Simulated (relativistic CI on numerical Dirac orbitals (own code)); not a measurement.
## Md3+ (5f12) in a crystal field

Calculated by Dirac-Coulomb-Breit CI, separate exchange-only KLI orbitals for each configuration, model QED (radiative potential, 1s self-energy scaled to tabulated hydrogen-like ionisation energies), valence Slater integrals scaled by 0.85, one configuration in a parametric crystal field (own radial code).

Field parameters in Wybourne normalisation. The field is a parameter set, without covalency.

S and J are read from ⟨S²⟩ = S(S + 1) and ⟨J²⟩ = J(J + 1) of each level; they are not fictitious spins.

D4h, B20 = 6010, B40 = -2100, B44 = 1270, B60 = -1490, B64 = -20 cm⁻¹, the lowest 16 levels:

```csv
E (cm⁻¹),Degeneracy,Irrep,S,J
0.0,1,A1,0.98,5.94
205,2,E,0.98,5.94
588,1,B2,0.97,5.92
999,1,B1,0.97,5.95
1495,2,E,0.97,5.92
1992,1,A2,0.97,5.84
2004,1,A1,0.96,5.84
2854,2,E,0.98,5.99
3782,1,B2,0.98,5.99
3783,1,B1,0.98,5.99
5415,1,A1,0.78,4.24
5431,1,A2,0.78,4.22
5450,2,E,0.73,4.07
5510,1,B2,0.74,4.11
5552,1,A1,0.73,4.04
5773,1,B1,0.74,4.06
```

D3d, B20 = 220, B40 = -580, B43 = 4860, B60 = -600, B63 = 950, B66 = -1960 cm⁻¹, the lowest 16 levels:

```csv
E (cm⁻¹),Degeneracy,Irrep,S,J
0.0,1,A1,0.98,5.96
147,2,E,0.98,5.97
483,2,E,0.98,5.99
680,1,A2,0.97,5.90
808,1,A1,0.97,5.93
1356,1,A1,0.96,5.85
1462,2,E,0.97,5.88
1549,1,A2,0.98,5.99
1593,2,E,0.98,5.97
4049,2,E,0.73,4.07
4525,1,A1,0.76,4.25
4729,2,E,0.75,4.14
4770,1,A2,0.75,4.15
5467,2,E,0.77,4.04
5695,1,A1,0.77,4.10
14417,2,E,0.67,2.36
```

D3d, B20 = 2210, B40 = -3790, B43 = 920, B60 = -460, B63 = -1450, B66 = 420 cm⁻¹, the lowest 16 levels:

```
E (cm⁻¹)  Degeneracy  Irrep     S     J
     0.0           1     A1  0.98  6.00
     143           2      E  0.98  6.00
     457           2      E  0.98  5.98
     669           1     A2  0.98  5.96
     750           1     A1  0.98  5.96
    1158           2      E  0.97  5.87
    1445           1     A2  0.98  5.99
    1477           1     A1  0.98  5.99
    1544           2      E  0.98  6.00
    4124           1     A1  0.73  4.00
    4335           2      E  0.74  4.01
    4436           2      E  0.76  4.17
    4859           2      E  0.75  4.03
    5170           1     A2  0.76  4.06
    5191           1     A1  0.76  4.08
   14688           2      E  0.69  2.49
```

The next free-ion level lies 3660 cm⁻¹ above the lowest; the field splits the ground level into components whose J stays near 6 as long as their spread is small against that gap.

Levels of this model without a field, named by their leading LS term: ³H6 0, ³F4 3660, ¹D2 14291, ³H5 15202, ³H4 19080, ³F3 20116, ³P2 30590, ³P0 31834 cm⁻¹.
